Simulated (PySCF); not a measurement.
PBE against PBE0 for molecules with a metal or metalloid centre: HOMO–LUMO gap of the Kohn–Sham levels.

Values in eV, from PySCF. Where two bases are given, the first is that of PBE. PBE0 is a level with its own limits.

```
system                                            basis   PBE   PBE0  PBE − PBE0
--------------------------------------------  ---------  ----  -----  ----------
Cd(I)(Me) singlet                             def2-TZVP  4.36   6.26       -1.90
Cd(OMe)(SMe) singlet                          def2-TZVP  3.40   5.42       -2.02
Be(F)(tBu) singlet                            def2-TZVP  5.52   7.42       -1.90
Be(Me)(SiMe3) singlet                          def2-SVP  4.40   6.33       -1.93
OB(O)CB(O)O singlet                           def2-TZVP  6.83   9.26       -2.43
Sn(F)2(I)2 singlet                            def2-TZVP  2.91   4.84       -1.93
C[SiH](C)C[SiH2]N singlet                      def2-SVP  5.94   8.31       -2.37
[OH][Al]([OH])[NH][SiH](F)F singlet           def2-TZVP  5.52   7.86       -2.33
Al(F)2(Cl) singlet                            def2-TZVP  6.14   8.51       -2.37
CB(C)/C=C/[SiH3] singlet                       def2-SVP  4.27   6.34       -2.07
[SiH3]CC[SiH](Cl)Cl singlet                   def2-TZVP  6.26   8.37       -2.11
Al(GeH3)2(NMe2) singlet                        def2-SVP  3.24   5.08       -1.85
Cl[SiH](Cl)[CH2][Ge]([Cl])([Cl])[Cl] singlet  def2-TZVP  5.27   7.58       -2.31
N[SiH2]O[Si](Cl)(Cl)Cl singlet                def2-TZVP  5.56   8.06       -2.50
N[SiH2]CB(O)O singlet                         def2-TZVP  5.52   7.78       -2.26
Si(Me)2(NH2)(NMe2) singlet                     def2-SVP  5.22   7.42       -2.20
Al(H)(OMe)(SH) singlet                        def2-TZVP  5.07   7.08       -2.01
Si(Br)2(Me)(Vi) singlet                       def2-TZVP  4.84   7.01       -2.18
Si(CF3)(Cl)(H)2 singlet                       def2-TZVP  6.51   8.91       -2.40
Te(Et)(tBu) singlet                            def2-SVP  3.33   5.22       -1.89
Si(F)2(Cl)(OH) singlet                        def2-TZVP  7.45  10.01       -2.56
OB(O)/C=C/B(O)O singlet                       def2-TZVP  4.60   6.74       -2.14
Mg(SiH3)(OSiH3) singlet                       def2-TZVP  4.58   6.27       -1.69
Cr(O)2(F)2 singlet                            def2-TZVP  3.15   5.65       -2.50
```

What do these rows say about the size and sign of the difference from PBE0?

The mean difference from PBE0 is -2.16 eV (median -2.16) and the mean absolute one 2.16 eV (median 2.16); PBE lies above in 0 and below in 24 of 24 cases. It is closest for Mg(SiH3)(OSiH3) singlet (-1.69), Al(GeH3)2(NMe2) singlet (-1.85), Te(Et)(tBu) singlet (-1.89) and furthest off for Si(F)2(Cl)(OH) singlet (-2.56), Cr(O)2(F)2 singlet (-2.50), N[SiH2]O[Si](Cl)(Cl)Cl singlet (-2.50).
